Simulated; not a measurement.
Removal energies from the moscovium ion Mc5+, [Rn] 5f14 6d10, by Delta-SCF beside the eigenvalue of the level emptied. Calculated with a radial shooting solver on a logarithmic mesh with Libxc functionals: scalar-relativistic Kohn-Sham, BLYP, spin-polarised, spherical densities, finite nucleus; Fermi nuclear charge, rms radius of each element as measured or else 0.836 A^(1/3) + 0.57 fm. Open shells are filled with parallel spins first.

[
 {"removed from": "6d", "final configuration": "[Rn] 5f14 6d9", "Delta-SCF (eV)": "79.504", "-eigenvalue (eV)": "72.215"},
 {"removed from": "6p", "final configuration": "[Hg] 5f14 6p5 6d10", "Delta-SCF (eV)": "146.29", "-eigenvalue (eV)": "137.70"},
 {"removed from": "5f", "final configuration": "[Rn] 5f13 6d10", "Delta-SCF (eV)": "176.30", "-eigenvalue (eV)": "164.17"},
 {"removed from": "6s", "final configuration": "[Xe] 4f14 5d10 5f14 6s1 6p6 6d10", "Delta-SCF (eV)": "238.38", "-eigenvalue (eV)": "228.61"}
]

Time and hardware: 5 timed runs behind this needed 0.48 s of wall time each, on one thread (processor not recorded).
